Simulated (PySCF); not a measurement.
## Nuclear repulsion and electron count by hand

System: C$_{2}$H (SMILES [C]#C), doublet, at a GFN2-xTB geometry. Level: DF-SVWN5/aug-cc-pVDZ run with PySCF. Sums are taken with unrounded values, so a last digit can differ.

Coordinates (Å):

```
atom        x        y         z
----  -------  -------  --------
C1    0.00000  0.00000  -0.46866
C2    0.00000  0.00000   0.72327
H3    0.00000  0.00000  -1.52766
```

Work out the nuclear repulsion energy and the numbers of alpha and beta electrons.

In atomic units each pair adds Z_i Z_j / r_ij, with r in bohr (1 bohr = 0.529177 Å).
| pair | r (Å) | r (bohr) | Z_i Z_j | term (Eh) |
|---|---|---|---|---|
| C1-C2 | 1.1919 | 2.2524 | 36 | 15.9828 |
| C1-H3 | 1.0590 | 2.0012 | 6 | 2.9982 |
| C2-H3 | 2.2509 | 4.2536 | 6 | 1.4106 |
The sum is 20.3915 Eh; PySCF gives 20.3915 Eh. The atomic numbers add up to 13, so at charge +0 there are 13 electrons; multiplicity 2 means 1 unpaired, so 7 alpha and 6 beta.
